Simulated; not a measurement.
Reactions of `C=CC=C`.

Gas-phase electronic energies from the program, PBE0-D4/def2-TZVP geometries. CCSD(T)/CBS adds triple-zeta CCSD(T) − MP2 to the extrapolated MP2 energy (def2 sets, frozen cores). This one scheme is used for every species, atoms too. Functionals use def2-TZVPP. No spin–orbit coupling; open shells (•) take unrestricted orbitals. Spin–orbit coupling would lower the free atoms: a little for C. For Br outer-core shells are correlated without core-valence functions, so the limit isn't a true one: a few kJ/mol of doubt a bond, and 10 to 20 or more in all where bonds break to atoms. Scalar relativity is left out up to krypton. One conformer a species, not always the lowest.

```csv
reaction,r2SCAN-D4 (kcal/mol),B2PLYP (kcal/mol),CCSD(T)/def2-SVP (kcal/mol),PBE0-D4 (kcal/mol)
`C=CC=C` → `C1[C@H]2C[C@@H]12`,23.9,28.7,25.1,20.1
`C=CC=C` + H₂ → `C=C` + `C=C`,-3.0,-5.9,-5.8,-4.0
`C=CC=C` + HBr → `C=CBr` + `C=C`,12.3,11.1,14.6,12.1
`C=CC=C` → 4 C• + 6 H•,1015.7,1005.6,974.6,1021.3
`C=CC=C` + `F[SiH](F)Cl` → `C=C[Si](F)(F)Cl` + `C=C`,-2.5,-2.7,-2.4,-2.8
`C=CC=C` → `CC1C=C1`,34.0,35.7,32.6,31.4
`C=CC=C` → `C=C=CC`,10.9,11.9,12.7,10.8
`C=CC=C` → `CC1=CC1`,29.6,31.5,29.2,26.9
`C=CC=C` → `C#CCC`,15.9,13.5,13.8,15.2
`C=CC=C` + `CNC` → `C=CN(C)C` + `C=C`,3.1,3.6,2.5,3.0
```

Problem. Give the CCSD(T)/CBS values in the same order. (Estimate.)

Solution. The program gave: 26.8, -5.6, 11.2, 1010.4, -3.9, 34.5, 12.8, 31.2, 13.3, 3.7 kcal/mol.

Largest T1 diagnostic: 0.011, for `C=C[Si](F)(F)Cl`.

Wall-clock times of runs on species here (2 to 14 atoms): CCSD(T)/def2-SVP single point (14 runs), 0.1 to 7.5 s each; r2SCAN-D4/def2-TZVPP single point (14 runs), 0.2 to 7 s each; PBE0-D4/def2-TZVP relaxation (14 runs), 0.15 to 34 s each; PBE0-D4/def2-TZVP vibrational analysis (14 runs), 0.15 s to 3.2 min each. They ran on 2 to 4 threads of various AMD EPYC, Arm Neoverse and Intel Xeon processors (where recorded). Some hosts were shared with other jobs. The program was a development build.
